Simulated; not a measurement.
Family: H-ended zinc-blende III-V and SiC nanodots of 26 atoms. All species are isolated molecules in the gas phase. Each species was relaxed from one start; no search for lower structures was made at this level. In the def2 sets, heavy atoms carry core potentials. All members: neutral, multiplicity 1. Level: PBE0-D3(BJ)/def2-SVP // PBE-D3(BJ)/def2-SVP, beside PBE-D3(BJ)/def2-SVP at the same geometries.  Orbital energies are measured against the vacuum level.

| species | LUMO, PBE (eV) | LUMO, PBE0-D3(BJ) (eV) |
|---|---|---|
| In13P13H30 nanodot | -2.50 | withheld |
| Al13As13H30 nanodot | -2.41 | -1.77 |
| Ga13P13H30 nanodot | -2.05 | -1.36 |
| B13P13H30 nanodot | -1.62 | -0.85 |
| Al13N13H30 nanodot | -1.47 | -0.64 |
| Ga13N13H30 nanodot | -1.43 | -0.57 |
| C13Si13H30 nanodot | -1.07 | -0.31 |

Q: Fit y = a + b·x, y being the LUMO at the first level, to the 6 complete rows by least squares, with x = the PBE value in eV. Give a, b and the rms residual, and predict the withheld value.

A: Means of the 6 rows: x̄ = -1.675, ȳ = -0.91667 eV. Σ(x − x̄)² = 1.152 and Σ(x − x̄)(y − ȳ) = 1.3058, so b = 1.134 and a = ȳ − b·x̄ = 0.983 eV. The rms residual is 0.048 eV. At x = -2.5 the line gives -1.85 eV, outside the range of the fitted rows. The run for In13P13H30 nanodot gave -1.80 eV, so the line is off by 0.05 eV, within twice the rms residual.

Codes: unnamed code.
